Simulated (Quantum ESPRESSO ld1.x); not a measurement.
Values are calculated unless marked as measured or tabulated.
These are the eigenvalues of the occupied orbitals of an atom or ion with whole-number occupations (eV). Level of theory: scalar-relativistic Kohn-Sham, revPBE, spin-unpolarised, spherical densities, point nucleus (ld1.x of Quantum ESPRESSO 7.5).

orbital  eigenvalue
1s          -140506
2s         -30602.5
2p         -25641.2
3s         -11027.8
3p         -9650.45
3d         -8637.12
4s         -5514.40

Which element is it, and in what charge state? The configuration may be excited.

Answer. Z = 98, californium, charge +69: Cf69+ in [Ar] 3d10 4s1. The list shows which subshells hold electrons but not how many an open one holds; the 1s level, -5163.5 hartree, gives Z - s = 101.6 by -(Z - s)^2/2, which with screening and relativity narrows Z to a few neighbours, and the depths of the outer levels then fix element, charge and occupations together.

The calculation behind this took 0.87 s of wall time on one thread of Intel Xeon at 2.6 GHz. The host was shared with other jobs, which can slow a run.
